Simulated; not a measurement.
C₂H₆Na₂⁻, that is (NaMe)2 ring with one electron more. Charge -1, multiplicity 2. Geometry r2SCAN-D4/def2-SVP, that of the neutral singlet; atoms count from 1.

```xyz
10

Na    0.982    0.653    0.635
C    -1.123   -0.005    1.744
Na   -0.997   -0.633   -0.645
C     1.126   -0.002   -1.742
H    -0.904   -0.847    2.438
H    -1.018    0.896    2.391
H    -2.231   -0.060    1.626
H     0.556   -0.006   -2.700
H     1.797    0.875   -1.892
H     1.813   -0.870   -1.854
```

The highest occupied level of the charge -1 doublet lies above zero (up to 0.69 eV). Energy differences put its binding near zero (0.10 eV; vertical, against the charge 0 singlet, at PBE0-D4/def2-TZVPD), which leaves it undecided.

(1) Estimate the Mulliken populations from the PBE0/def2-TZVPD orbitals of the program.

(2) Where does the spin sit?

(3) And the Mayer bond orders between heavy atoms (over 0.3)?

## Answers

(1) 
| atom | charge (e) | spin (α − β) |
| --- | --- | --- |
| Na1 | 0.23 | 0.49 |
| C2 | -1.32 | -0.07 |
| Na3 | 0.27 | 0.46 |
| C4 | -1.32 | -0.07 |
| H5 | 0.21 | 0.02 |
| H6 | 0.19 | 0.03 |
| H7 | 0.18 | 0.03 |
| H8 | 0.18 | 0.03 |
| H9 | 0.19 | 0.03 |
| H10 | 0.20 | 0.02 |
Mulliken values depend strongly on the basis. With diffuse functions, as here, like atoms can get unlike values, and bond orders can come out too low or too high.

(2) Summed by element: Na 0.95, C -0.13, H 0.18, of 1 unpaired in all. Largest on single atoms: Na1 0.49, Na3 0.46, C2 -0.07.

(3) Na1–Na3 0.47 (2.68 Å).
